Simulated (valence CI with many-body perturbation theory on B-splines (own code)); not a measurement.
## Forbidden lines of Lr⁶²⁺

Method: valence CI with perturbative core correlation (CI+MBPT): five valence electrons over a frozen Dirac-Fock core [Kr], a basis of 7 s, 7 p, 8 d, 6 f, 4 g, 1 h functions for each j, with the one-electron correlation potential Σ1, the two-electron term Σ2, the three-electron term Σ3, Breit, model QED; selected CI, second order for the rest (own B-spline code, finite nucleus).

The last digits are not significant, and no measured levels were compared; by estimate large intervals hold to a few tenths of a per cent, small ones and those within an open d or f shell to about a per cent. The list stops below the first excitations out of the core. Only levels of the ground parity were solved; by the run's estimate the other parity begins above the list, which can be wrong where configurations are misplaced.

Lines 1 to 50 of 67 in falling wavelength, among levels below 1790100 cm⁻¹, chosen from the decays that carry over 1 % of a level's rate. Wavelengths and rates use the calculated energies. Electric multipoles are in the length gauge, E1 and E2 with the static RPA response of the core. Weak lines are less certain than strong ones. Lines between different terms over intervals too small for the method are left out, as are lines whose strength nearly cancels. The highest levels of a list are the least certain. Branching is blank where the lifetime is uncertain.

Levels are named by their leading jj configuration (3d3/2^4 stands for four electrons in 3d with j = 3/2), which in mixed levels can hold well under half, so a name can repeat and another be missing. Letters in brackets count levels of one name in rising energy.

| λ vac (nm) | Upper | Lower | Type | A (s⁻¹) | Branch % |
| --- | --- | --- | --- | --- | --- |
| 906.2 | (4d3/2^3 4d5/2^2) J=11/2 | (4d3/2^3 4d5/2^2) J=7/2 [a] | E2 | 1.75e-07 |  |
| 378.9 | (4d3/2^3 4d5/2^2) J=9/2 | (4d3/2^3 4d5/2^2) J=11/2 | M1 | 1.21e+02 | 1.4 |
| 267.2 | (4d3/2^3 4d5/2^2) J=9/2 | (4d3/2^3 4d5/2^2) J=7/2 [a] | M1 | 3.97e+02 | 4.4 |
| 137.1 | (4d3/2^3 4d5/2^2) J=1/2 | (4d3/2^3 4d5/2^2) J=3/2 [a] | M1 | 6.03e+03 | 19.1 |
| 88.21 | (4d3/2^3 4d5/2^2) J=5/2 [b] | (4d3/2^3 4d5/2^2) J=5/2 [a] | M1 | 7.45e+03 | 5.2 |
| 15.11 | (4d3/2^2 4d5/2^3) J=1/2 [a] | (4d3/2^3 4d5/2^2) J=3/2 [b] | M1 | 1.36e+06 | 8.1 |
| 14.90 | (4d3/2^2 4d5/2^3) J=3/2 [a] | (4d3/2^3 4d5/2^2) J=3/2 [b] | M1 | 6.35e+05 | 3.1 |
| 14.82 | (4d3/2^2 4d5/2^3) J=5/2 [b] | (4d3/2^3 4d5/2^2) J=3/2 [b] | M1 | 6.28e+05 | 5.2 |
| 13.84 | (4d3/2^2 4d5/2^3) J=3/2 [b] | (4d3/2^3 4d5/2^2) J=3/2 [b] | M1 | 6.76e+04 | 1.2 |
| 13.82 | (4d3/2^2 4d5/2^3) J=5/2 [c] | (4d3/2^3 4d5/2^2) J=3/2 [b] | M1 | 3.35e+06 | 23.2 |
| 13.58 | (4d3/2^2 4d5/2^3) J=9/2 [a] | (4d3/2^3 4d5/2^2) J=7/2 [b] | M1 | 1.18e+06 | 13.2 |
| 13.48 | (4d3/2^2 4d5/2^3) J=7/2 [a] | (4d3/2^3 4d5/2^2) J=5/2 [b] | M1 | 2.16e+06 | 16.1 |
| 13.47 | (4d3/2^2 4d5/2^3) J=5/2 [a] | (4d3/2^3 4d5/2^2) J=3/2 [a] | M1 | 7.03e+05 | 3.1 |
| 13.29 | (4d3/2^2 4d5/2^3) J=5/2 [a] | (4d3/2^3 4d5/2^2) J=7/2 [a] | M1 | 1.40e+06 | 6.1 |
| 13.29 | (4d3/2^2 4d5/2^3) J=1/2 [a] | (4d3/2^3 4d5/2^2) J=1/2 | M1 | 4.00e+06 | 23.7 |
| 13.23 | (4d3/2^2 4d5/2^3) J=1/2 [b] | (4d3/2^3 4d5/2^2) J=3/2 [b] | M1 | 5.13e+05 | 5.3 |
| 13.17 | (4d3/2^3 4d5/2^2) J=5/2 [a] | (4d3/2^4 4d5/2) J=5/2 | M1 | 1.25e+07 | 100.0 |
| 13.13 | (4d3/2^2 4d5/2^3) J=7/2 [a] | (4d3/2^3 4d5/2^2) J=9/2 | M1 | 2.99e+06 | 22.3 |
| 13.12 | (4d3/2^2 4d5/2^3) J=3/2 [a] | (4d3/2^3 4d5/2^2) J=1/2 | M1 | 1.19e+06 | 5.8 |
| 13.03 | (4d3/2^2 4d5/2^3) J=11/2 | (4d3/2^3 4d5/2^2) J=9/2 | M1 | 1.30e+06 | 14.5 |
| 12.96 | (4d3/2^2 4d5/2^3) J=5/2 [b] | (4d3/2^3 4d5/2^2) J=7/2 [b] | M1 | 1.24e+06 | 10.2 |
| 12.89 | (4d3/2^2 4d5/2^3) J=9/2 [a] | (4d3/2^3 4d5/2^2) J=9/2 | M1 | 1.28e+05 | 1.4 |
| 12.70 | (4d3/2^2 4d5/2^3) J=3/2 [a] | (4d3/2^3 4d5/2^2) J=5/2 [b] | M1 | 3.54e+06 | 17.1 |
| 12.65 | (4d3/2^2 4d5/2^3) J=5/2 [b] | (4d3/2^3 4d5/2^2) J=5/2 [b] | M1 | 4.26e+06 | 35.1 |
| 12.59 | (4d3/2^2 4d5/2^3) J=11/2 | (4d3/2^3 4d5/2^2) J=11/2 | M1 | 7.66e+06 | 85.4 |
| 12.51 | (4d3/2^2 4d5/2^3) J=7/2 [a] | (4d3/2^3 4d5/2^2) J=7/2 [a] | M1 | 4.82e+06 | 35.9 |
| 12.48 | (4d3/2^2 4d5/2^3) J=9/2 [b] | (4d3/2^3 4d5/2^2) J=7/2 [b] | M1 | 1.25e+06 | 9.7 |
| 12.47 | (4d3/2^2 4d5/2^3) J=9/2 [a] | (4d3/2^3 4d5/2^2) J=11/2 | M1 | 2.97e+06 | 33.0 |
| 12.38 | (4d3/2^2 4d5/2^3) J=5/2 [a] | (4d3/2^3 4d5/2^2) J=5/2 [a] | M1 | 2.05e+07 | 90.3 |
| 12.31 | (4d3/2^2 4d5/2^3) J=7/2 [b] | (4d3/2^3 4d5/2^2) J=7/2 [b] | M1 | 1.45e+06 | 34.1 |
| 12.30 | (4d3/2^2 4d5/2^3) J=9/2 [a] | (4d3/2^3 4d5/2^2) J=7/2 [a] | M1 | 4.69e+06 | 52.1 |
| 12.29 | (4d3/2^2 4d5/2^3) J=3/2 [b] | (4d3/2^3 4d5/2^2) J=1/2 | M1 | 6.18e+05 | 11.2 |
| 12.26 | (4d3/2^3 4d5/2^2) J=7/2 [a] | (4d3/2^4 4d5/2) J=5/2 | M1 | 5.44e+06 | 99.8 |
| 12.19 | (4d3/2^2 4d5/2^3) J=5/2 [c] | (4d3/2^3 4d5/2^2) J=7/2 [b] | M1 | 4.44e+06 | 30.7 |
| 12.15 | (4d3/2^2 4d5/2^3) J=13/2 | (4d3/2^3 4d5/2^2) J=11/2 | M1 | 1.73e+06 | 99.4 |
| 12.12 | (4d3/2^3 4d5/2^2) J=3/2 [a] | (4d3/2^4 4d5/2) J=5/2 | M1 | 1.10e+07 | 100.0 |
| 12.11 | (4d3/2^2 4d5/2^3) J=1/2 [a] | (4d3/2^3 4d5/2^2) J=3/2 [a] | M1 | 1.15e+07 | 68.2 |
| 12.03 | (4d3/2^2 4d5/2^3) J=7/2 [b] | (4d3/2^3 4d5/2^2) J=5/2 [b] | M1 | 2.27e+05 | 5.3 |
| 11.98 | (4d3/2^2 4d5/2^3) J=3/2 [a] | (4d3/2^3 4d5/2^2) J=3/2 [a] | M1 | 1.02e+07 | 49.4 |
| 11.93 | (4d3/2^2 4d5/2^3) J=5/2 [b] | (4d3/2^3 4d5/2^2) J=3/2 [a] | M1 | 1.72e+06 | 14.2 |
| 11.93 | (4d3/2^2 4d5/2^3) J=3/2 [b] | (4d3/2^3 4d5/2^2) J=5/2 [b] | M1 | 3.53e+06 | 64.1 |
| 11.92 | (4d3/2^2 4d5/2^3) J=5/2 [c] | (4d3/2^3 4d5/2^2) J=5/2 [b] | M1 | 4.50e+05 | 3.1 |
| 11.89 | (4d3/2^2 4d5/2^3) J=9/2 [b] | (4d3/2^3 4d5/2^2) J=9/2 | M1 | 7.33e+06 | 57.1 |
| 11.82 | (4d3/2^2 4d5/2^3) J=1/2 [b] | (4d3/2^3 4d5/2^2) J=1/2 | M1 | 5.17e+06 | 53.2 |
| 11.79 | (4d3/2^2 4d5/2^3) J=5/2 [b] | (4d3/2^3 4d5/2^2) J=7/2 [a] | M1 | 4.13e+06 | 34.0 |
| 11.74 | (4d3/2^2 4d5/2^3) J=7/2 [b] | (4d3/2^3 4d5/2^2) J=9/2 | M1 | 2.34e+06 | 54.9 |
| 11.73 | (4d3/2^3 4d5/2^2) J=9/2 | (4d3/2^4 4d5/2) J=5/2 | E2 | 8.42e+03 | 94.2 |
| 11.69 | (4d3/2^2 4d5/2^3) J=7/2 [a] | (4d3/2^3 4d5/2^2) J=5/2 [a] | M1 | 3.32e+06 | 24.7 |
| 11.68 | (4d3/2^2 4d5/2^3) J=7/2 [c] | (4d3/2^3 4d5/2^2) J=7/2 [b] | M1 | 2.78e+06 | 41.5 |
| 11.53 | (4d3/2^2 4d5/2^3) J=9/2 [b] | (4d3/2^3 4d5/2^2) J=11/2 | M1 | 2.38e+06 | 18.6 |

The calculation behind this took 3.5 min on one thread of Arm Neoverse V1. The host was shared with other jobs.
